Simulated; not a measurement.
`CN(C)BN`. The species carries charge 0 and has multiplicity 1.

Cartesian coordinates in Å:
```
C 0.859 -0.709 -0.864
N -0.191 0.049 -0.240
C -1.248 0.406 -1.149
B -0.219 0.417 1.121
N 0.786 0.090 2.057
H 1.649 -0.952 -0.153
H 0.481 -1.654 -1.277
H 1.318 -0.150 -1.691
H -2.012 0.978 -0.623
H -0.873 1.016 -1.982
H -1.722 -0.485 -1.584
H -1.160 1.053 1.510
H 1.617 -0.437 1.861
H 0.714 0.380 3.014
```

List the harmonic frequencies (cm⁻¹, unscaled) at PBE0-D4/def2-TZVP. (Estimate.)

Computed: 52, 185, 233, 267, 273, 361, 400, 500, 537, 779, 901, 954, 1087, 1088, 1121, 1141, 1173, 1259, 1313, 1439, 1455, 1470, 1481, 1489, 1499, 1560, 1640, 2589, 2993, 3001, 3031, 3040, 3137, 3144, 3647, 3745.

Is this a minimum?

Yes, all 36 modes are real.

Give the ideal-gas thermochemistry at 298.15 K and 1 bar (rigid rotor, harmonic oscillator; point group Cs, symmetry number 1).

Zero-point energy 322.9 kJ/mol; H(298) − E = 344.1 kJ/mol; entropy 338.1 J/(mol·K), of which translation 162.2, rotation 107.7, vibration 68.2; G(298) − E = 243.3 kJ/mol. Modes under 100 cm⁻¹ are hindered rotations or soft bends, so the harmonic entropy is rough.

Rotational constants (cm⁻¹)?

0.2958, 0.12, 0.08818.

Wall times of runs on this molecule (14 atoms): PBE0-D4/def2-TZVP relaxation, 40 s; PBE0-D4/def2-TZVP vibrational analysis, 3 min. They ran on 4 threads (processor not recorded). The program was a development build.
